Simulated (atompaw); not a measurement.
**Logarithmic derivatives: Lr (Z = 103), PAW (atompaw)**

atompaw 4.2.0.5 input, output lines left out:

```
Lr 103
LDA-PW scalarrelativistic loggrid 2001 logderivrange -7 5 301
7 7 6 5 0 0
7 1 1
6 2 0
0 0 0
c
c
c
c
c
v
v
c
c
c
c
v
v
c
c
c
v
c
v
3
3.00 2.50 2.60 2.30
n
n
y
0.1
n
y
2.75
n
custom polynom2 7 10 vanderbiltortho sinc
4 0 troulliermartins
2.00
3.00
1.65
3.00
3.00
3.00
1.35
1.35
```

The phase is arctan(r·u′/u) with u = r·R(r), unwrapped; energies in Ry, scanned from -7 to 5 Ry. A pole is an energy at which the radial function vanishes at the test radius. The pseudo phase is shifted by a multiple of π to meet the all-electron one at the reference energy, and phase errors are pseudo minus all-electron; the curves can meet again beyond the range given. Levels narrower than the energy grid can be missing from the lists of poles.

Q: For each channel, where are the poles, and over which energies does the pseudopotential scatter like the atom?

A:

```json
{"channel": "s", "radius (bohr)": "3.02", "reference energy (Ry)": "-0.50", "poles, all-electron": "-5.41, 1.20", "poles, pseudo": "-5.41, 1.06", "unbroken range about the reference energy with phases within 0.05 rad": "below 1.8", "phase error 1 Ry above the reference energy (rad)": "-0.011"}
{"channel": "p", "radius (bohr)": "3.02", "reference energy (Ry)": "-0.15", "poles, all-electron": "-2.31, 3.10", "poles, pseudo": "-2.31, 2.17", "unbroken range about the reference energy with phases within 0.05 rad": "below 0.4", "phase error 1 Ry above the reference energy (rad)": "-0.100"}
{"channel": "d", "radius (bohr)": "3.02", "reference energy (Ry)": "-0.24", "poles, all-electron": "0.46", "poles, pseudo": "0.46", "unbroken range about the reference energy with phases within 0.05 rad": "below 2.4", "phase error 1 Ry above the reference energy (rad)": "-0.000"}
{"channel": "f", "radius (bohr)": "3.02", "reference energy (Ry)": "-1.06", "poles, all-electron": "-1.04, 3.35", "poles, pseudo": "-1.04, 3.35", "unbroken range about the reference energy with phases within 0.05 rad": "the whole range", "phase error 1 Ry above the reference energy (rad)": "+0.001"}
```

Phases in the s channel:

```json
{"E (Ry)": "-7.00", "all-electron": "1.434", "pseudo": "1.434"}
{"E (Ry)": "-6.52", "all-electron": "1.428", "pseudo": "1.427"}
{"E (Ry)": "-6.04", "all-electron": "1.420", "pseudo": "1.419"}
{"E (Ry)": "-5.56", "all-electron": "1.396", "pseudo": "1.395"}
{"E (Ry)": "-5.08", "all-electron": "-1.728", "pseudo": "-1.729"}
{"E (Ry)": "-4.60", "all-electron": "-1.743", "pseudo": "-1.744"}
{"E (Ry)": "-4.12", "all-electron": "-1.757", "pseudo": "-1.758"}
{"E (Ry)": "-3.64", "all-electron": "-1.774", "pseudo": "-1.775"}
{"E (Ry)": "-3.16", "all-electron": "-1.796", "pseudo": "-1.798"}
{"E (Ry)": "-2.68", "all-electron": "-1.827", "pseudo": "-1.829"}
{"E (Ry)": "-2.20", "all-electron": "-1.873", "pseudo": "-1.876"}
{"E (Ry)": "-1.72", "all-electron": "-1.953", "pseudo": "-1.956"}
{"E (Ry)": "-1.24", "all-electron": "-2.127", "pseudo": "-2.131"}
{"E (Ry)": "-0.76", "all-electron": "-2.710", "pseudo": "-2.713"}
{"E (Ry)": "-0.28", "all-electron": "-4.019", "pseudo": "-4.021"}
{"E (Ry)": "0.20", "all-electron": "-4.473", "pseudo": "-4.481"}
{"E (Ry)": "0.68", "all-electron": "-4.626", "pseudo": "-4.639"}
{"E (Ry)": "1.16", "all-electron": "-4.707", "pseudo": "-4.729"}
{"E (Ry)": "1.64", "all-electron": "-4.764", "pseudo": "-4.803"}
{"E (Ry)": "2.12", "all-electron": "-4.814", "pseudo": "-4.895"}
{"E (Ry)": "2.60", "all-electron": "-4.870", "pseudo": "-5.091"}
{"E (Ry)": "3.08", "all-electron": "-4.945", "pseudo": "-6.198"}
{"E (Ry)": "3.56", "all-electron": "-5.077", "pseudo": "-7.500"}
{"E (Ry)": "4.04", "all-electron": "-5.413", "pseudo": "-7.712"}
{"E (Ry)": "4.52", "all-electron": "-6.521", "pseudo": "-7.796"}
{"E (Ry)": "5.00", "all-electron": "-7.342", "pseudo": "-7.848"}
```

Run time: the atompaw run behind this needed 21 s of wall time on one thread (processor not recorded).
